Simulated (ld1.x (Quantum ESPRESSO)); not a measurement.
## Po: one change to a TM semilocal potential, before and after

ld1.x (Quantum ESPRESSO) 7.5 input, shortened:

```
&input
   title='Po', zed=84., rel=1, dft='PBE', iswitch=3,
   config='[Xe] 4f14 5d10 6s2 6p4'
 /
 &inputp
   pseudotype=1, tm=.true., lloc=0,
   nlcc=.true., new_core_ps=.true.
 /
3
6P  2  1   4.00   0.00  2.05  2.05  0.0
5D  3  2  10.00   0.00  1.40  1.40  0.0
6S  1  0   2.00   0.00  1.35  1.35  0.0
 &test
   configts(1)='5d10 6s2 6p4'
 /
```

All-electron outer shells of the reference configuration (PBE, scalar-relativistic, ld1.x):

| shell | level (eV) | outermost node (bohr) | outermost maximum (bohr) |
| --- | --- | --- | --- |
| 5s | -171.91 | 0.43 | 0.76 |
| 5p | -106.19 | 0.47 | 0.83 |
| 5d | -33.23 | 0.50 | 0.99 |
| 6s | -16.91 | 0.96 | 1.79 |
| 6p | -5.62 | 1.11 | 2.30 |

Change: core [Kr] 4d10 4f14, valence charge 24; reference 5s2 5p6 5d10 6s2 6p3; waves now 5p (bound): rc 1.45 bohr; 5d (bound): rc 1.60 bohr; 5s (bound): rc 1.25 bohr; core correction Bessel-smoothed model core inside 0.70 bohr (6p, 6s counted twice).

Cutoffs: the cutoffs (Ry, on a coarse ladder) from which the occupation-weighted sum of valence levels, in a spherical-Bessel basis at the reference potential, stays within 10 and 1 mRy of its value at 400 Ry; they do not see the model core or the augmentation charge, which bear on the density cutoff. Errors are all-electron minus pseudo energies relative to the spin-unpolarised reference configuration.

Problem. What does the change do?

Solution. The potential gets neither clearly harder nor softer (120 Ry and 200 Ry → 120 Ry and 180 Ry); the s channel sets the loose cutoff, while the largest relative change is in p, which becomes harder; the miss of the reference levels goes from 0.00 to 5.74 eV; neither file shows a bound ghost at the reference potential, the only one tested. A semilocal file is local in each channel, so a ghost entry of none says nothing of the separable form that plane-wave codes build from it. In the changed file ld1.x takes every shell without a wave as core, so the model core holds the 6p, 6s electrons as well and exchange and correlation see them twice. This cancels in the reference configuration, but the file is broken for other ones, and its errors say nothing about a proper core correction. Several settings change at once here, so the effects cannot be laid on one of them.

| quantity | base | changed |
| --- | --- | --- |
| cutoff, loose | 120 Ry | 120 Ry |
| cutoff, tight | 200 Ry | 180 Ry |
| loose cutoff by channel (10 mRy a level) | p 10 Ry, d 50 Ry, s 100 Ry | p 50 Ry, d 50 Ry, s 100 Ry |
| bound ghosts | none | none |
| largest miss of a reference level, eV | 0.00 | 5.74 |
| largest error over its own tests, meV | -113 | -9129 |

Changed file: These tests converged, but a pseudo level misses the all-electron one widely, so the file describes the atom poorly there or has found another state: 5s2 5p6 5d10 6s2 6p4: 6s by 5.0 eV; 5s2 5p6 5d10 6s2 6p2: 6s by 6.7 eV; 5s2 5p6 5d10 6s2 6p1: 6s by 7.7 eV; 5s2 5p6 5d10 6s2 6p0: 6s by 8.9 eV; 5s1 5p6 5d10 6s2 6p4: 6s by 6.5 eV; 5s2 5p6 5d10 6s0 6p6: empty 6s by 5.6 eV; 5s2 5p6 5d9 6s2 6p5: 6s by 5.3 eV.

Timing: of two timed runs behind this, the shorter needed 1.7 s of wall time and the longer 3 s, on one thread (processor not recorded).
